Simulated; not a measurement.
`C#C[SiH](F)F` + `BN` → `BN[SiH](F)F` + `C#C` at 298.15 K and 1 bar (ligand exchange at the Si–C bond).

Gas-phase electronic energies from the program, PBE0-D4/def2-TZVP geometries. CCSD(T)/CBS is the MP2 limit (def2-TZVPP, def2-QZVPP) plus CCSD(T) − MP2 in def2-TZVPP, frozen cores. This one scheme is used for every species. One conformer a species, not always the lowest.

| species | CCSD(T)/CBS energy (Eh) | H − E (kJ/mol) | S (J/(mol·K)) |
| --- | --- | --- | --- |
| `C#C[SiH](F)F` | -566.05448 | 107.5 | 318.5 |
| `BN` | -81.93499 | 137.2 | 228.1 |
| `BN[SiH](F)F` | -570.77155 | 160.8 | 335.9 |
| `C#C` | -77.22717 | 80.8 | 200.2 |

H − E and S are ideal-gas, rigid-rotor, harmonic terms from PBE0-D4/def2-TZVP, for one conformer and one mirror image of each species. 1 Eh = 2625.50 kJ/mol, R = 8.31446 J/(mol·K).

Q: By hand: ΔE, ΔH, ΔS and ΔG.

A: ΔE = (-570.77155) + (-77.22717) − (-566.05448) − (-81.93499) = -0.00925 Eh = -24.3 kJ/mol. Δ(H − E) = 160.8 + 80.8 − 107.5 − 137.2 = -3.1, so ΔH = -27.4 kJ/mol. ΔS = 335.9 + 200.2 − 318.5 − 228.1 = -10.5 J/(mol·K). ΔG = -27.4 − 298.15 × (-10.5)/1000 = -24.3 kJ/mol.

Q: By hand: the equilibrium constant, and the temperature at which ΔG would vanish if ΔH and ΔS stayed fixed.

A: log₁₀ K = −ΔG/(RT ln 10) = 4.3. ΔG = 0 at ΔH/ΔS = 2610 K, far beyond where these terms or the molecules hold.

The number of gas molecules stays the same, so ΔS is small and ΔH decides. A doubt of 5 kJ/mol in ΔE shifts log₁₀ K by 0.9 here. Other conformers and mirror images would add mixing entropy, several J/(mol·K) or more a flexible species. Modes under 60 cm⁻¹, often nearly free rotors, make the harmonic entropy too high. These are equilibria of isolated gas molecules and say nothing of rates. Largest T1 diagnostic: 0.013 (customary marks: 0.02 for closed shells, 0.045 for open ones).

Wall times of runs on species here (4 to 9 atoms): PBE0-D4/def2-TZVPP single point (4 runs), 0.4 to 2.9 s each; PBE0-D4/def2-TZVP relaxation (4 runs), 2.4 to 32 s each; CCSD(T)/def2-QZVPP single point (2 runs), 10 to 18 s each; CCSD(T)/def2-TZVPP single point (4 runs), 1.1 s to 2.1 min each; MP2/def2-QZVPP single point (2 runs), 16 to 25 s each; PBE0-D4/def2-TZVP vibrational analysis (4 runs), 6 s to 2.2 min each. They ran on 2 threads of Intel Xeon Platinum 8488C (where recorded). Some hosts were shared, so the times are rough. The program was a development build.
